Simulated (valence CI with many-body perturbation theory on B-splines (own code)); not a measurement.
**Og78+: what the settings do**

Computed by relativistic CI+MBPT: four valence electrons over a frozen Dirac-Fock core [Kr], radial functions for each j: 6 s, 6 p, 5 d, 5 f, 1 g, with the one-electron correlation potential Σ1, the two-electron term Σ2, the three-electron term Σ3, Breit, model QED; selected CI, second order for the rest, scaled by the run's own slope (own B-spline code, finite nucleus).

No measured spectrum was set against this ion. As an estimate, large intervals hold to a few tenths of a per cent, small ones and those within an open d or f shell to about a per cent. Only levels of the ground parity were solved; by the run's estimate the other parity begins above the list, which can be wrong where configurations are misplaced. The start configuration was taken from a lighter ion of the sequence.

The reference run has the lowest level (4d3/2^4) J=0 and an ionisation energy of 6497.68 eV. Its largest variational space holds 4780 state functions.

Levels are named by their leading jj configuration (3d3/2^4 stands for four electrons in 3d with j = 3/2), which in mixed levels can hold well under half, so a name can repeat and another be missing.

Changed runs:
A. factor on the speed of light 1 → 100; QED terms on → off
B. screening of Σ1 on → off
C. scale of Σ1 1 → 0.8
D. correlating orbitals by l 3 3 3 3 1 → 2 2 1 1 0; natural orbitals for correlation on → off (bad on purpose)

Excitation energies of the reference run in cm⁻¹, and shifts in cm⁻¹:

```json
{"Level": "(4d3/2^3 4d5/2) J=1", "Reference": "1601930", "B": "+654", "C": "-679", "D": "-755"}
{"Level": "(4d3/2^3 4d5/2) J=4", "Reference": "1676580", "B": "+654", "C": "-680", "D": "-214"}
{"Level": "(4d3/2^3 4d5/2) J=2", "Reference": "1703520", "B": "+656", "C": "-682", "D": "+298"}
{"Level": "(4d3/2^3 4d5/2) J=3", "Reference": "1719740", "B": "+655", "C": "-682", "D": "+292"}
{"Level": "Ionisation energy (eV)", "Reference": "6497.68", "B": "+0.20", "C": "-0.68", "D": "-0.30"}
```

Run A ends with another lowest level, (4d3/2^2 4d5/2^2) J=0, and an ionisation energy of 6292.11 eV.

Cost: 5 timed runs behind this took 12 to 17 s of wall time each (median 15 s), on one thread of AMD EPYC 9R45 (Zen 5). The hosts were shared, so the times are rough.
